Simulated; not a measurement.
Results of a calculation; reference values are marked as such.
All-electron atom: In III in [Ar] 3d10 4s2 4p5 4d10 5s1 6s1 (not the ground configuration). Level of theory: non-relativistic Kohn-Sham, PBEsol, spin-unpolarised, spherical densities, point nucleus; relativity is left out, which matters for an element this heavy (a radial shooting solver on a logarithmic mesh with Libxc functionals).

Normalised radial functions P(r) = r R(r), r in bohr:

r,3d,4p,4d
0.005485,0.0005,0.0148,0.0002
0.007433,0.0012,0.0260,0.0005
0.01007,0.0029,0.0447,0.0011
0.01365,0.0069,0.0751,0.0026
0.0185,0.0158,0.1223,0.0061
0.02508,0.0355,0.1902,0.0136
0.03399,0.0772,0.2780,0.0295
0.04643,0.1632,0.3733,0.0621
0.06293,0.3189,0.4317,0.1208
0.08528,0.5774,0.3899,0.2166
0.1156,0.9482,0.1815,0.3485
0.1566,1.3766,-0.1889,0.4839
0.2123,1.7143,-0.5603,0.5424
0.2877,1.7664,-0.6332,0.4147
0.3899,1.4413,-0.1985,0.0422
0.5327,0.8652,0.5856,-0.4962
0.722,0.3648,1.1380,-0.9220
0.9785,0.0970,1.1066,-1.0232
1.326,0.0144,0.6733,-0.8063
1.797,0.0010,0.2605,-0.4667
2.436,0.0000,0.0597,-0.1913
3.301,0.0000,0.0070,-0.0504
4.474,0.0000,0.0003,-0.0077
6.112,0.0000,0.0000,-0.0005
8.283,0.0000,0.0000,0.0000
11.23,0.0000,0.0000,0.0000
15.21,0.0000,0.0000,0.0000

3d: eigenvalue -471.03 eV, 0 radial nodes, <r> = 0.324 bohr, 90 % of the charge inside 0.511 bohr. 4p: eigenvalue -106.02 eV, 2 radial nodes at r = 0.136, 0.424 bohr, <r> = 0.924 bohr, 90 % of the charge inside 1.36 bohr. 4d: eigenvalue -48.465 eV, 1 radial node at r = 0.400 bohr, <r> = 1.11 bohr, 90 % of the charge inside 1.71 bohr.

Run time: the calculation behind this took 0.11 s on one thread (processor not recorded).
